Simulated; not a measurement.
Problem. Spin polarisation of the 6d6 shell in neutral hassium. Start: [Rn] 5f14 6d(up 3, down 3) 7s2; electrons of 6d are moved from spin down to spin up, other shells keep equal spins. Calculated with a radial shooting solver on a logarithmic mesh with Libxc functionals: scalar-relativistic Kohn-Sham, r2SCAN, spin-polarised, spherical densities, finite nucleus; meta-GGA in the generalised Kohn-Sham scheme; Fermi nuclear charge, rms radius of each element as measured or else 0.836 A^(1/3) + 0.57 fm. Estimate the energy gained and the exchange splitting at a moment of 4 Bohr magnetons.

Solution. At moment 4 the spin-polarisation energy is -2.886 eV and the 6d exchange splitting 2.876 eV, that is 0.719 eV per Bohr magneton; E = -I m^2/4 would give I = 0.722 eV.

Timing: of two timed runs behind this, the shorter took 0.42 s of wall time and the longer 0.44 s, on one thread (processor not recorded).
